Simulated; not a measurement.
Task: These are the eigenvalues of the occupied orbitals of an atom or ion with whole-number occupations (hartree). Calculated with a radial shooting solver on a logarithmic mesh with Libxc functionals: scalar-relativistic Kohn-Sham, exchange-only LDA, spin-polarised, spherical densities, point nucleus.

orbital  eigenvalue
1s up     -4079.373
1s down   -4078.980
2s up     -944.0183
2s down   -943.6734
2p up     -834.5290
2p down   -834.1081
3s up     -381.8768
3s down   -380.6711
3p up     -350.1699

Which element is it, and in what charge state? The configuration may be excited. Open shells, if any, are filled with parallel spins first.

Result: Z = 88, radium, charge +74: Ra74+ in [Ne] 3s2 3p2. The list shows which subshells hold electrons but not how many an open one holds; the 1s level, -4079.4 hartree, gives Z - s = 90.3 by -(Z - s)^2/2, which with screening and relativity narrows Z to a few neighbours, and the depths of the outer levels then fix element, charge and occupations together.

The run behind this took 0.1 s of wall time on one thread (processor not recorded).
